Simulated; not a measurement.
Consider the cleavage of the Si–Al bond: `[CH3][AlH][SiH2]Cl` + `C[SiH2]O` → `C[SiH2]O[SiH2]Cl` + `[CH3][AlH2]`.

Program: an electronic-structure code. Geometries: PBE0-D4/def2-TZVP. ΔE: electronic, gas phase. CCSD(T)/CBS is the MP2 limit (def2-TZVPP, def2-QZVPP) plus CCSD(T) − MP2 in def2-TZVPP, frozen cores. This one scheme is used for every species. DFT in def2-TZVPP. B3LYP here is the variant with VWN-RPA as its local correlation; programs differ in this. HSE06 is defined as in plane-wave codes. Each species was taken in one conformer, which may not be the lowest.

| level | ΔE (kJ/mol) | difference from CCSD(T)/CBS |
| --- | --- | --- |
| revPBE-D4 | -98.5 | 22.1 |
| BHLYP-D4 | -133.4 | -12.8 |
| B3LYP | -117.0 | 3.6 |
| r2SCANh | -116.3 | 4.3 |
| HSE06 | -100.2 | 20.4 |
| MP2/def2-SVP | -128.3 | -7.7 |
| HF/def2-TZVPP | -142.7 | -22.1 |
| HF/def2-QZVPP | -145.3 | -24.7 |
| SCS-MP2/def2-QZVPP | -132.4 | -11.8 |
| CCSD/CBS(def2) | -123.3 | -2.7 |
| CCSD(T)/CBS | -120.6 | 0 |

Largest T1 diagnostic among the species: 0.010.

From r2SCAN to r2SCAN0 (25 % exact exchange), in def2-TZVPP and without D4, ΔE moves by −3.0 kJ/mol. In def2-TZVPP, CCSD(T) changes the Hartree–Fock value by +22.0 kJ/mol (the triples alone add +2.7 kJ/mol) and MP2 changes it by +13.6 kJ/mol. Leaving LDA and LC-ωPBE aside and taking each functional with its dispersion term where it has one, the values, not all of them listed here, spread over 38.6 kJ/mol, from BHLYP-D4 to PBE-D4. LDA lies −7.8 kJ/mol from PBE without D4.

CCSD(T)/CBS has its own doubt, a few kJ/mol and more with outer-core shells, so smaller differences from it don't rank the levels.

Wall times of runs on species here (7 to 12 atoms): revPBE-D4/def2-TZVPP single point (4 runs), 1.4 to 5.5 s each; LC-wPBE/def2-TZVPP single point (3 runs), 3.3 to 8 s each; PBE0-D4/def2-TZVP relaxation (4 runs), 4.3 s to 7.7 min each; PBE0-D4/def2-TZVP vibrational analysis (4 runs), 36 s to 5.8 min each. They ran on 2 to 4 threads of AMD EPYC or Arm Neoverse N1 (where recorded). Some hosts were shared, so the times are rough. The program was a development build.
